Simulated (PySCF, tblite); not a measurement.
Isomers of C7H14OSi. Computed with GFN2-xTB (tblite): harmonic, unscaled wavenumbers at the GFN2-xTB geometry, gas phase. Errors from tens to a few hundred cm⁻¹ against measured bands are possible. Modes of hydrogen on silicon can be 10 to 20 % off. One conformer each.

Electronic energies: PBE0/pcSseg-1 single points on the GFN2-xTB geometries (PySCF, gas phase).

```
                       SMILES  electronic energy, lowest = 0 (kcal/mol)
 CCC[C@@H]1C[C@@]1([SiH3])C=O                                       3.3
      C=C[C@](C=O)(CC)C[SiH3]                                       8.6
        COCC/C(C)=C1/C[SiH2]1                                      37.3
     C=CO/C=C\[C@H](C)[SiH2]C                                      12.0
        CCOC/C(C)=C1\C[SiH2]1                                      33.2
CC[C@@H]1C[C@]1([SiH3])C(C)=O                                       0.0
         C=C(/C=C\OCC)[SiH2]C                                       9.8
     C=C(C)[C@]1(OCC)C[SiH2]1                                      30.9
```

Question: How do GFN2-xTB zero-point energies change the relative energies?

Answer: 
| SMILES | ZPE (kcal/mol) | of it from modes above 1550 cm⁻¹ | electronic (kcal/mol) | with ZPE, lowest = 0 (kcal/mol) | lowest mode (cm⁻¹) | rings |
| --- | --- | --- | --- | --- | --- | --- |
| CC[C@@H]1C[C@]1([SiH3])C(C)=O | 117.1 | 59.9 | 0.0 | 0.0 | 15i | 1 |
| CCC[C@@H]1C[C@@]1([SiH3])C=O | 117.6 | 59.3 | 3.3 | 3.8 | 41 | 1 |
| C=C[C@](C=O)(CC)C[SiH3] | 116.1 | 61.9 | 8.6 | 7.7 | 51 | 0 |
| C=C(/C=C\OCC)[SiH2]C | 117.1 | 62.9 | 9.8 | 9.8 | 28 | 0 |
| C=CO/C=C\[C@H](C)[SiH2]C | 116.8 | 63.5 | 12.0 | 11.8 | 28 | 0 |
| C=C(C)[C@]1(OCC)C[SiH2]1 | 117.8 | 61.0 | 30.9 | 31.6 | 48 | 1 |
| CCOC/C(C)=C1\C[SiH2]1 | 117.7 | 60.4 | 33.2 | 33.9 | 29 | 1 |
| COCC/C(C)=C1/C[SiH2]1 | 117.6 | 60.3 | 37.3 | 37.9 | 15i | 1 |

The zero-point energies span 1.7 kcal/mol, from `C=C[C@](C=O)(CC)C[SiH3]` to `C=C(C)[C@]1(OCC)C[SiH2]1`. Slightly imaginary modes are left out of the zero-point energy: `CC[C@@H]1C[C@]1([SiH3])C(C)=O` 14.5i cm⁻¹ and `COCC/C(C)=C1/C[SiH2]1` 15.3i cm⁻¹. The order is unchanged.

Question: And how do the electronic energies of GFN2-xTB itself compare?

Answer: `CC[C@@H]1C[C@]1([SiH3])C(C)=O` 0.0; `CCC[C@@H]1C[C@@]1([SiH3])C=O` 4.8; `C=C[C@](C=O)(CC)C[SiH3]` 19.2; `C=C(/C=C\OCC)[SiH2]C` 25.3; `C=CO/C=C\[C@H](C)[SiH2]C` 25.5; `C=C(C)[C@]1(OCC)C[SiH2]1` 36.6; `CCOC/C(C)=C1\C[SiH2]1` 40.2; `COCC/C(C)=C1/C[SiH2]1` 41.9 kcal/mol, lowest = 0. Against the energies above, taken from the same isomer `CC[C@@H]1C[C@]1([SiH3])C(C)=O`, the largest difference is 15.5 kcal/mol.

Question: What do entropy and thermal enthalpy add at 298.15 K and 1 bar (rigid rotor, harmonic oscillator, one conformer each)?

Answer: 
| SMILES | point group | symmetry number | S (cal/(mol K)) | H − H(0) (kcal/mol) | ZPE + H − H(0) − TS (kcal/mol) |
| --- | --- | --- | --- | --- | --- |
| CCC[C@@H]1C[C@@]1([SiH3])C=O | C1 | 1 | 105.5 | 7.89 | 94.0 |
| C=C[C@](C=O)(CC)C[SiH3] | C1 | 1 | 108.2 | 8.30 | 92.1 |
| C=C(/C=C\OCC)[SiH2]C | C1 | 1 | 111.8 | 8.47 | 92.2 |
| C=CO/C=C\[C@H](C)[SiH2]C | C1 | 1 | 113.8 | 8.59 | 91.5 |
| C=C(C)[C@]1(OCC)C[SiH2]1 | C1 | 1 | 105.3 | 8.03 | 94.4 |
| CCOC/C(C)=C1\C[SiH2]1 | C1 | 1 | 110.1 | 8.32 | 93.2 |

Not tabulated: `CC[C@@H]1C[C@]1([SiH3])C(C)=O` (lowest mode only 14i cm⁻¹); `COCC/C(C)=C1/C[SiH2]1` (lowest mode only 15i cm⁻¹).

Wall time of the runs with 23 atoms in the input: PBE0/pcSseg-1 NMR shielding in PySCF (8 runs), 45 s to 1.7 min each. They ran on one thread of various Arm Neoverse processors. Each time covers all that its run computed. The hosts were shared with other jobs.
